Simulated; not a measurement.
Consider the redistribution: `C[NH][GeH2][NH]C` + `C=N[SiH2]F` → `C[NH][GeH2][F]` + `C=N[SiH2]NC`.

Calculated with an electronic-structure code (gas phase, PBE0-D4/def2-TZVP geometries, no zero-point term in ΔE). CBS: MP2 limit from def2 TZ/QZ plus the TZ coupled-cluster correction, frozen cores. Functionals use def2-TZVPP. B3LYP here is the variant with VWN-RPA as its local correlation; programs differ in this. For Ge outer-core shells are correlated without core-valence functions, which leaves a few kJ/mol of doubt a bond. Scalar relativity is left out up to krypton. One conformer a species, not always the lowest.

Problem. Is it downhill or uphill in electronic energy at CCSD(T)/CBS, and by how much? (An estimate is asked.)

Solution. Computed: Uphill: ΔE = +25.2 kJ/mol.

Problem. What do these levels give: PBE-D4, B3LYP-D4, ωB97X-V, B2PLYP, PBE, r2SCAN, PBE0, HF/def2-TZVPP, MP2/def2-TZVPP, CCSD/def2-TZVPP, MP2/def2-QZVPP, CCSD/CBS(def2)? (Estimate.)

Solution. The calculation gave: PBE-D4 17.4, B3LYP-D4 20.1, ωB97X-V 18.6, B2PLYP 20.3, PBE 16.2, r2SCAN 20.3, PBE0 18.2, HF/def2-TZVPP 19.9, MP2/def2-TZVPP 25.2, CCSD/def2-TZVPP 25.0, MP2/def2-QZVPP 25.0, CCSD/CBS(def2) 25.5 kJ/mol.

Largest T1 diagnostic among the species: 0.013.

In def2-TZVPP, CCSD(T) changes the Hartree–Fock value by +4.9 kJ/mol (the triples alone add −0.2 kJ/mol) and MP2 changes it by +5.3 kJ/mol.

Wall-clock times of runs on species here (8 to 15 atoms): PBE-D4/def2-TZVPP single point (4 runs), 1.9 to 16 s each on 2 to 4 threads, plus one NVIDIA H100 GPU for one of the runs; PBE0-D4/def2-TZVP vibrational analysis (2 runs), 81 s to 1.9 min each on 2 to 4 threads. They ran on various AMD EPYC and Arm Neoverse processors. The hosts and some GPUs were shared, and the program was a development build.
